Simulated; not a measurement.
Reactions of `[SiH3][O][Cd][O][SiH3]`.

Program: an electronic-structure code. Geometries: PBE0-D4/def2-TZVP. ΔE: electronic, gas phase. CBS: MP2 limit from def2 TZ/QZ plus the TZ coupled-cluster correction, frozen cores. This one scheme is used for every species. Functionals use def2-TZVPP. def2 core potentials past Kr. For Br, Cd, Ga, Mg outer-core shells are correlated without core-valence functions, which leaves a few kJ/mol of doubt a bond. Scalar relativity is left out up to krypton. Each species was taken in one conformer, which may not be the lowest.

```csv
reaction,CCSD(T)/CBS(def2) (kcal/mol)
`[SiH3][O][Cd][O][SiH3]` + `O=C1C[SiH2]1` → `O=C1C[SiH]1[SiH3]` + `[OH][Cd][O][SiH3]`,21.7
`[SiH3][O][Cd][O][SiH3]` + `C[O][Ga]([OH])[Br]` → `C[O][Ga]([Br])[O][SiH3]` + `[OH][Cd][O][SiH3]`,1.5
`[SiH3][O][Cd][O][SiH3]` + `[OH][MgH]` → `[OH][Cd][O][SiH3]` + `[MgH][O][SiH3]`,?
`[SiH3][O][Cd][O][SiH3]` + `C[O][Al]([OH])[OH]` → `C[O][Al]([OH])[O][SiH3]` + `[OH][Cd][O][SiH3]`,-0.8
`[SiH3][O][Cd][O][SiH3]` + `B[Si](O)(F)Cl` → `B[Si](F)(Cl)O[SiH3]` + `[OH][Cd][O][SiH3]`,0.3
`[SiH3][O][Cd][O][SiH3]` + `FB(F)Br` → `[SiH3][O][Cd][Br]` + `FB(F)O[SiH3]`,?
`[SiH3][O][Cd][O][SiH3]` + `F[SiH](F)Cl` → `[SiH3][O][Cd][Cl]` + `F[SiH](F)O[SiH3]`,-31.9
`[SiH3][O][Cd][O][SiH3]` + `[NH2][AlH][Cl]` → `[SiH3][NH][AlH][Cl]` + `[OH][Cd][O][SiH3]`,?
`[SiH3][O][Cd][O][SiH3]` + `OB(S)S` → `[OH][Cd][O][SiH3]` + `[SiH3]OB(S)S`,3.6
`[SiH3][O][Cd][O][SiH3]` + `SB(Cl)Cl` → `[SiH3][O][Cd][Cl]` + `[SiH3]OB(S)Cl`,-33.8
```

**Question.** Fill in the missing values. (An estimate is asked.)

**Answer.** The program gave: `[SiH3][O][Cd][O][SiH3]` + `[OH][MgH]` → `[OH][Cd][O][SiH3]` + `[MgH][O][SiH3]`: -4.2 kcal/mol; `[SiH3][O][Cd][O][SiH3]` + `FB(F)Br` → `[SiH3][O][Cd][Br]` + `FB(F)O[SiH3]`: -44.9 kcal/mol; `[SiH3][O][Cd][O][SiH3]` + `[NH2][AlH][Cl]` → `[SiH3][NH][AlH][Cl]` + `[OH][Cd][O][SiH3]`: +12.8 kcal/mol.

Largest T1 diagnostic: 0.017, for `O=C1C[SiH]1[SiH3]`.

Wall-clock times of runs on species here (4 to 13 atoms): PBE0-D4/def2-TZVPP single point (24 runs), 0.4 to 11 s each on 2 to 4 threads, plus one NVIDIA H100 GPU for 3 of the runs; PBE0-D4/def2-TZVP vibrational analysis (20 runs), 4.2 s to 9.2 min each on 2 to 4 threads, plus one NVIDIA H100 GPU for 3 of the runs. They ran on various AMD EPYC, Arm Neoverse and Intel Xeon processors (where recorded). Some hosts and some GPUs were shared, and the program was a development build.
